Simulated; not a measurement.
Pt4+, configuration [Xe] 4f14 5d6 (the NIST ground configuration). Calculated with a radial shooting solver on a logarithmic mesh with Libxc functionals: scalar-relativistic Kohn-Sham, BLYP, spin-polarised, spherical densities, point nucleus; open shells are filled with parallel spins first (spin-orbit coupling, left out, can overturn this in heavy ions).

Unscreened Slater integrals over Kohn-Sham orbitals (eV). They are taken over the spin-up orbitals.

integral,value
"F0(5d,5d)",17.176
"F2(5d,5d)",9.0775
"F4(5d,5d)",6.0711
"F0(5d,5p)",19.249
"F2(5d,5p)",9.7185
"G1(5d,5p)",11.755
"G3(5d,5p)",7.3192
"F0(5d,4f)",21.976
"F2(5d,4f)",5.3276
"F4(5d,4f)",2.5138
"G1(5d,4f)",1.7784
"G3(5d,4f)",1.6777
"G5(5d,4f)",1.3431
"F0(5p,5p)",22.537
"F2(5p,5p)",12.192
"F0(5p,4f)",27.686
"F2(5p,4f)",8.6772
"G2(5p,4f)",3.3669
"G4(5p,4f)",2.8358
"F0(4f,4f)",48.285
"F2(4f,4f)",23.877
"F4(4f,4f)",15.180
"F6(4f,4f)",10.980

Derived for the open shells (J is the average intra-shell exchange parameter used in DFT+U). 5d: Racah B = F2/49 - 5 F4/441 = 0.1164 eV, C = 35 F4/441 = 0.4818 eV, C/B = 4.14, F4/F2 = 0.669, J = (F2 + F4)/14 = 1.082 eV.

The calculation behind this needed 0.42 s of wall time on one thread (processor not recorded).
